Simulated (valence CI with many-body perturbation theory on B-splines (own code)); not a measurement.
## Sensitivity of CI+MBPT for Es92+

Calculated by relativistic CI+MBPT: five valence electrons over a frozen Dirac-Fock core [He], a basis of 6 s, 6 p, 5 d, 3 f, 1 g functions for each j, with the one-electron correlation potential Σ1 (screened to all orders), the two-electron term Σ2, the three-electron term Σ3, Breit, model QED; selected single and double excitations, second order for the rest, scaled by the run's own slope (own B-spline code, finite nucleus).

The last digits are not significant, and no measured levels were compared; by estimate large intervals hold to a few tenths of a per cent, small ones and those within an open d or f shell to about a per cent. Among the levels kept, up to 1900 cm⁻¹ of a level comes from second order outside the variational space, and about a tenth of that is noise between levels of different J, which matters for small intervals.

The reference run has the lowest level (2s^2 2p1/2^2 2p3/2) J=3/2 and an ionisation energy of 31130.5 eV. Its largest variational space holds 9999 state functions.

Levels are named by their leading jj configuration (3d3/2^4 stands for four electrons in 3d with j = 3/2), which in mixed levels can hold well under half, so a name can repeat and another be missing. Letters in brackets count levels of one name in rising energy.

Changed runs:
A. highest l in the core sums 6 → 7
B. selection threshold (hartree) 2e-08 → 1e-05
C. box radius (bohr) 0.62761 → 0.93
D. box radius (bohr) 0.62761 → 0.16 (bad on purpose)

Excitation energies of the reference run in eV, and shifts in cm⁻¹:

```tsv
Level	Reference	A	B	C
(2s^2 2p1/2 2p3/2^2) J=3/2	5715	-0.5	-2.6	-10
(2s^2 2p1/2 2p3/2^2) J=5/2	5733	-0.5	-18	-10
(2s^2 2p1/2 2p3/2^2) J=1/2	5823	-0.5	-11	-10
(2s 2p1/2^2 2p3/2^2) J=5/2	6279	+0.5	-10	-20
(2s 2p1/2^2 2p3/2^2) J=1/2	6443	+0.5	-11	-21
(2s 2p1/2^2 2p3/2^2) J=3/2	6445	+0.5	-4.4	-21
(2s^2 2p3/2^3) J=3/2	11565	-1.0	-4.5	-20
(2s 2p1/2 2p3/2^3) J=3/2 [a]	12046	0	-3.6	-29
(2s 2p1/2 2p3/2^3) J=5/2	12089	0	-14	-30
(2s 2p1/2 2p3/2^3) J=1/2	12206	0	-10	-30
(2s 2p1/2 2p3/2^3) J=3/2 [b]	12207	0	-5.5	-30
(2p1/2^2 2p3/2^3) J=3/2	12830	+1.1	-4.5	-37
Ionisation energy (eV)	31130.5	-0.0001	0	-0.0003
```

Run D: It gave no result. The program said: "need at least one array to concatenate".

Run times: 5 timed runs behind this (1 unconverged or failed) lasted 1.6 to 11 s of wall time each (median 10 s), on one thread of Arm Neoverse V1. The hosts were shared with other jobs.
